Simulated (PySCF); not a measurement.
Here is a job for PySCF.
```python
from pyscf import gto, scf, dft

mol = gto.M(
    atom='''
S     0.008638   -0.007341    1.192886
C     0.002988    1.225833   -0.005095
C    -0.003171   -1.225678   -0.020136
C    -0.007387    0.715073   -1.261196
C    -0.010941   -0.699498   -1.269875
H     0.007731    2.253480    0.299008
H    -0.003601   -2.256990    0.271334
H    -0.012358    1.318248   -2.151350
H    -0.018915   -1.291672   -2.167363
''',
    basis='sto-3g',
    charge=0,
    spin=0,
    verbose=4,
)

mf = dft.RKS(mol)
mf.xc = 'camb3lyp'
mf.kernel()
```

Q: What is the computed number of basis functions (CAMB3LYP/STO-3G (PySCF))?

A: 33

Q: What is the computed nuclear repulsion energy (CAMB3LYP/STO-3G)?

A: 203.5258 Eh

Q: Give the total energy at the level CAMB3LYP/STO-3G.

A: -546.5986 Eh

Q: What is the computed HOMO-LUMO gap (CAMB3LYP/STO-3G)?

A: 10.17 eV

Q: What dipole moment does CAMB3LYP/STO-3G give?

A: 0.50 D

Q: What is the computed HOMO energy (CAMB3LYP/STO-3G)?

A: -5.96 eV
